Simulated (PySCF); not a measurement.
C₂H₇Si, charge +1, singlet, geometry from GFN2-xTB (a state made from the parent by changing its charge); PBE/STO-3G in PySCF.

Here is a job for PySCF.
```python
from pyscf import gto, scf, dft

mol = gto.Mole()
mol.atom = '''
    C    -1.62624337    0.42156134    0.24093398
    Si   -0.01517533   -0.46770443   -0.11314381
    C     1.64961158    0.38961387   -0.04419203
    H    -1.75531671    1.28942386   -0.40852102
    H    -2.49438178   -0.22638763    0.09746173
    H    -1.66131237    0.78933846    1.26805999
    H    -0.05043763   -1.88106441   -0.45682353
    H     2.13026988    0.40874414   -1.02434443
    H     2.33849013   -0.12300738    0.63050550
    H     1.56493392    1.42376383    0.29722346
'''
mol.basis = 'sto-3g'
mol.charge = 1
mol.verbose = 4
mol.build()

mf = dft.RKS(mol)
mf.xc = 'pbe'
mf.kernel()
```

Output, abridged:

```
PySCF version 2.14.0

[INPUT] verbose = 4
[INPUT] num. atoms = 10
[INPUT] num. electrons = 32
[INPUT] charge = 1
[INPUT] spin (= nelec alpha-beta = 2S) = 0
[INPUT] symmetry False subgroup None
[INPUT] Mole.unit = angstrom
[INPUT] Symbol           X                Y                Z      unit          X                Y                Z       unit  Magmom
[INPUT]  1 C     -1.626243370000   0.421561340000   0.240933980000 AA   -3.073154581190   0.796635477305   0.455299236301 Bohr   0.0
[INPUT]  2 Si    -0.015175330000  -0.467704430000  -0.113143810000 AA   -0.028677217550  -0.883833279946  -0.213810813590 Bohr   0.0
[INPUT]  3 C      1.649611580000   0.389613870000  -0.044192030000 AA    3.117314098111   0.736263508632  -0.083510833589 Bohr   0.0
[INPUT]  4 H     -1.755316710000   1.289423860000  -0.408521020000 AA   -3.317067843773   2.436657953880  -0.771992843928 Bohr   0.0
[INPUT]  5 H     -2.494381780000  -0.226387630000   0.097461730000 AA   -4.713698414305  -0.427810618689   0.184175977326 Bohr   0.0
[INPUT]  6 H     -1.661312370000   0.789338460000   1.268059990000 AA   -3.139425386652   1.491633508986   2.396286090619 Bohr   0.0
[INPUT]  7 H     -0.050437630000  -1.881064410000  -0.456823530000 AA   -0.095313307072  -3.554696557567  -0.863271358957 Bohr   0.0
[INPUT]  8 H      2.130269880000   0.408744140000  -1.024344430000 AA    4.025626644610   0.772414479621  -1.935730429924 Bohr   0.0
[INPUT]  9 H      2.338490130000  -0.123007380000   0.630505500000 AA    4.419105890699  -0.232450259500   1.191482715032 Bohr   0.0
[INPUT] 10 H      1.564933920000   1.423763830000   0.297223460000 AA    2.957296511842   2.690523704762   0.561670937196 Bohr   0.0

nuclear repulsion = 104.788562401185
number of shells = 18
number of NR pGTOs = 78
number of NR cGTOs = 26
basis = sto-3g
ecp = {}

******** <class 'pyscf.dft.rks.RKS'> ********
method = RKS
initial guess = minao
damping factor = 0
level_shift factor = 0
DIIS = <class 'pyscf.scf.diis.CDIIS'>
diis_start_cycle = 1
diis_space = 8
diis_damp = 0
SCF conv_tol = 1e-09
SCF conv_tol_grad = None
SCF max_cycles = 50
direct_scf = True
direct_scf_tol = 1e-13
XC library pyscf.dft.libxc version 7.1.2
    S. Lehtola, C. Steigemann, M. J. T. Oliveira, and M. A. L. Marques,  SoftwareX 7, 1–5 (2018)
XC functionals = pbe
    J. P. Perdew, K. Burke, and M. Ernzerhof,  Phys. Rev. Lett. 77, 3865 (1996)
    J. P. Perdew, K. Burke, and M. Ernzerhof,  Phys. Rev. Lett. 78, 1396 (1997)
    J. P. Perdew, K. Burke, and M. Ernzerhof,  Phys. Rev. Lett. 77, 3865 (1996)
    J. P. Perdew, K. Burke, and M. Ernzerhof,  Phys. Rev. Lett. 78, 1396 (1997)
radial grids:
    Treutler-Ahlrichs [JCP 102, 346 (1995); DOI:10.1063/1.469408] (M4) radial grids

becke partition: Becke, JCP 88, 2547 (1988); DOI:10.1063/1.454033
pruning grids: <function nwchem_prune>
grids dens level: 3
symmetrized grids: False
atomic radii adjust function: <function treutler_atomic_radii_adjust>
small_rho_cutoff = 0
Set gradient conv threshold to 3.16228e-05
Initial guess from minao.
tot grids = 116072
init E= -365.026487864298
  HOMO = -0.331611264342437  LUMO = -0.0564942371452418  gap/eV = 7.48632
cycle= 1 E= -365.051787159951  delta_E= -0.0253  |g|= 0.402  |ddm|= 3.53
  HOMO = -0.470060936212156  LUMO = -0.345450363537069  gap/eV = 3.39083
cycle= 2 E= -365.008809528933  delta_E= 0.043  |g|= 0.527  |ddm|= 1.44
  HOMO = -0.492736872711783  LUMO = -0.292617836179752  gap/eV = 5.44552
cycle= 3 E= -365.113174365137  delta_E= -0.104  |g|= 0.029  |ddm|= 0.828
  HOMO = -0.487587040417268  LUMO = -0.290257314954181  gap/eV = 5.36962
cycle= 4 E= -365.113477288919  delta_E= -0.000303  |g|= 0.0107  |ddm|= 0.069
  HOMO = -0.489429867123937  LUMO = -0.292431372604122  gap/eV = 5.36060
cycle= 5 E= -365.113524199431  delta_E= -4.69e-05  |g|= 0.00139  |ddm|= 0.0203
  HOMO = -0.489241380800502  LUMO = -0.292110750018663  gap/eV = 5.36420
cycle= 6 E= -365.1135252168  delta_E= -1.02e-06  |g|= 0.000209  |ddm|= 0.00299
  HOMO = -0.48924878039442  LUMO = -0.292126749417973  gap/eV = 5.36396
cycle= 7 E= -365.113525231157  delta_E= -1.44e-08  |g|= 0.000107  |ddm|= 0.000474
  HOMO = -0.489249977832579  LUMO = -0.292127752099099  gap/eV = 5.36397
cycle= 8 E= -365.11352523484  delta_E= -3.68e-09  |g|= 1.24e-05  |ddm|= 0.000162
  HOMO = -0.48924971479518  LUMO = -0.292125811391574  gap/eV = 5.36401
cycle= 9 E= -365.11352523491  delta_E= -7e-11  |g|= 6.68e-07  |ddm|= 2.46e-05
  HOMO = -0.489249776842081  LUMO = -0.292125925487737  gap/eV = 5.36401
Extra cycle  E= -365.11352523491  delta_E= 4.55e-13  |g|= 3.16e-07  |ddm|= 2.02e-06
converged SCF energy = -365.11352523491
```
